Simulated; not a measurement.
Compare A (`C=C1[SiH2]CB1F`) with its isomer B (`CB1C=C(F)[SiH2]1`).

Isolated molecules relaxed with PBE0-D4/def2-TZVP; ΔE leaves out vibrations. CCSD(T)/CBS is the MP2 limit (def2-TZVPP, def2-QZVPP) plus CCSD(T) − MP2 in def2-TZVPP, frozen cores. Functionals use def2-TZVPP. B3LYP here is the variant with VWN-RPA as its local correlation; programs differ in this.

A:

```xyz
12

C     1.019    1.902    0.112
C     0.433    0.708    0.031
Si   -0.548   -0.351   -1.173
C    -0.770   -1.444    0.359
B     0.257   -0.463    1.057
F     0.896   -0.641    2.205
H     1.509    2.233    1.027
H     1.038    2.609   -0.714
H     0.267   -0.956   -2.262
H    -1.783    0.237   -1.761
H    -0.540   -2.510    0.341
H    -1.777   -1.326    0.778
```

B:

Z-matrix (Å, degrees):
```
C
B 1 1.552
H 1 1.094 2 111.6
H 1 1.098 2 108.5 3 -115.1
H 1 1.092 2 114.6 3 124.4
C 2 1.536 1 131.8 3 -133.1
Si 2 2.030 1 139.7 3 49.0
C 6 1.356 2 101.7 1 -178.4
H 6 1.089 2 133.4 1 1.6
H 7 1.491 2 123.0 1 71.8
H 7 1.491 2 122.7 1 -75.5
F 8 1.324 6 124.8 2 179.7
```

**Question.** Which is lower in electronic energy at CCSD(T)/CBS, and by how much? (Estimate.)

**Answer.** Computed: A, by 46.4 kcal/mol.

**Question.** Give E(B) − E(A) in kcal/mol with PBE-D4, r2SCAN-D4, HF/def2-TZVPP, CCSD(T)/def2-TZVPP, B3LYP, B3LYP-D4, ωB97M-V. (Estimate.)

**Answer.** The calculation gave: PBE-D4 41.5, r2SCAN-D4 44.4, HF/def2-TZVPP 47.2, CCSD(T)/def2-TZVPP 46.2, B3LYP 44.8, B3LYP-D4 45.3, ωB97M-V 45.5. None reverses the order clearly.

Largest T1 diagnostic: 0.013.

From PBE to PBE0 (25 % exact exchange), in def2-TZVPP and without D4, E(B) − E(A) moves by +1.6 kcal/mol.

Wall times of runs on species here (12 atoms): PBE-D4/def2-TZVPP single point (2 runs), 3 to 3.2 s each; PBE0-D4/def2-TZVPP single point (2 runs), 3.5 to 3.7 s each; r2SCAN-D4/def2-TZVPP single point (2 runs), 6 s each; wB97M-V/def2-TZVPP single point (2 runs), 14 to 15 s each; PBE0-D4/def2-TZVP relaxation (2 runs), 24 to 96 s each; CCSD(T)/def2-TZVPP single point (2 runs), 4.4 to 4.5 min each. They ran on 4 threads of Arm Neoverse V1. The hosts were shared with other jobs. The program was a development build.
